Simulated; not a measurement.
Values are calculated unless marked as measured or tabulated.
All-electron atom: At+ in [Hg] 6p4 (the NIST ground configuration).

Level of theory: scalar-relativistic Kohn-Sham, r2SCAN, spin-polarised, spherical densities, finite nucleus; open shells are filled with parallel spins first (spin-orbit coupling, left out, can overturn this in heavy ions); meta-GGA in the generalised Kohn-Sham scheme; Fermi nuclear charge, rms radius 5.5391 fm (a radial shooting solver on a logarithmic mesh with Libxc functionals).

Energy parts (hartree):
part                       energy
total                 -22862.3008
kinetic                26102.3768
electron-nucleus      -57243.9612
Hartree                 8690.7143
exchange-correlation    -411.4308

Orbitals (lengths in bohr, moments of r in powers of bohr; r(max) is where P^2 peaks):
| orbital | occ. | eigenvalue (hartree) | r(max) | <r^2> |
|---|---|---|---|---|
| 1s up | 1 | -3527.239 | 0.009300 | 0.0003253 |
| 1s down | 1 | -3527.236 | 0.009300 | 0.0003253 |
| 2s up | 1 | -640.9263 | 0.05431 | 0.004910 |
| 2s down | 1 | -640.9261 | 0.05431 | 0.004910 |
| 2p up | 3 | -545.2229 | 0.04555 | 0.004237 |
| 2p down | 3 | -545.2217 | 0.04555 | 0.004237 |
| 3s up | 1 | -157.1015 | 0.1532 | 0.03146 |
| 3s down | 1 | -157.1008 | 0.1532 | 0.03146 |
| 3p up | 3 | -129.8388 | 0.1540 | 0.03291 |
| 3p down | 3 | -129.8377 | 0.1540 | 0.03291 |
| 3d up | 5 | -103.2048 | 0.1258 | 0.02733 |
| 3d down | 5 | -103.2038 | 0.1258 | 0.02733 |
| 4s up | 1 | -37.53590 | 0.3434 | 0.1487 |
| 4s down | 1 | -37.53386 | 0.3434 | 0.1487 |
| 4p up | 3 | -28.57116 | 0.3633 | 0.1710 |
| 4p down | 3 | -28.56911 | 0.3633 | 0.1710 |
| 4d up | 5 | -18.52581 | 0.3683 | 0.1902 |
| 4d down | 5 | -18.52345 | 0.3683 | 0.1902 |
| 4f up | 7 | -7.55670 | 0.3284 | 0.2073 |
| 4f down | 7 | -7.55399 | 0.3284 | 0.2072 |
| 5s up | 1 | -7.30792 | 0.7371 | 0.6998 |
| 5s down | 1 | -7.30170 | 0.7373 | 0.7005 |
| 5p up | 3 | -4.72578 | 0.8195 | 0.9034 |
| 5p down | 3 | -4.72188 | 0.8199 | 0.9031 |
| 5d up | 5 | -1.82483 | 0.9635 | 1.452 |
| 5d down | 5 | -1.81654 | 0.9632 | 1.431 |
| 6s up | 1 | -1.07196 | 1.720 | 4.242 |
| 6s down | 1 | -1.00914 | 1.702 | 4.159 |
| 6p up | 3 | -0.56941 | 2.123 | 6.787 |
| 6p down | 1 | -0.49970 | 2.117 | 6.988 |

The highest occupied level is 6p down at -13.598 eV. For comparison, the ionisation energy in NIST's Atomic Spectra Database is 17.88 eV (semi-empirical). In exact Kohn-Sham theory the highest level is minus the ionisation energy, but local and semilocal functionals leave it too shallow, through self-interaction and a potential that decays too fast; potentials with the right tail come closer. Spin moment in Bohr magnetons: 2.

Cost: the run behind this took 0.42 s on one thread (processor not recorded).
